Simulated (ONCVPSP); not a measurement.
**Pseudopotential generation for silver (Ag): ONCV, PBE, scalar-relativistic.**

| Property | Result |
| --- | --- |
| Element | silver (Ag) |
| Generator | ONCVPSP 4.0.1 |
| Type | optimised norm-conserving Vanderbilt (ONCV) |
| Functional | PBE |
| Relativity | scalar-relativistic |
| Frozen core | [Ar] 3d10 4s2 |
| Valence charge | 17 |
| Reference configuration | 4p6 4d10 5s1 |
| Partial waves | 5s: rc 2.05 bohr, ncon 3, nbas 6, qcut 3.5 1/bohr, 2 projectors, debl 3.8 Ha; 4p: rc 1.45 bohr, ncon 4, nbas 8, qcut 8 1/bohr, 1 projector; 4d: rc 1.85 bohr, ncon 4, nbas 9, qcut 8.4 1/bohr, 2 projectors, debl 1.1 Ha |
| Local potential | polynomial inside 1.35 bohr (lpopt 2, dvloc0 2 Ha) |
| Core correction | Teter function, fcfact 5.25, rcfact 1.65 |

All-electron outer shells of the reference configuration (PBE, scalar-relativistic, ld1.x):

```csv
shell,level (eV),outermost node (bohr),outermost maximum (bohr)
4s,-95.05,0.44,0.82
4p,-58.57,0.44,0.87
4d,-7.44,0.43,1.04
5s,-4.40,1.11,2.49
```

**Question.** Does the generator finish with these settings?

**Answer.** No. ONCVPSP 4.0.1 stopped with "ERROR pspot: first pseudo wave function has node, program will stop": the optimised pseudo-wave of the first projector has a node, so the radial equation cannot be inverted for a potential. It happened in the s channel.

Cost: the ONCVPSP run behind this lasted 0.43 s of wall time on one thread (processor not recorded).
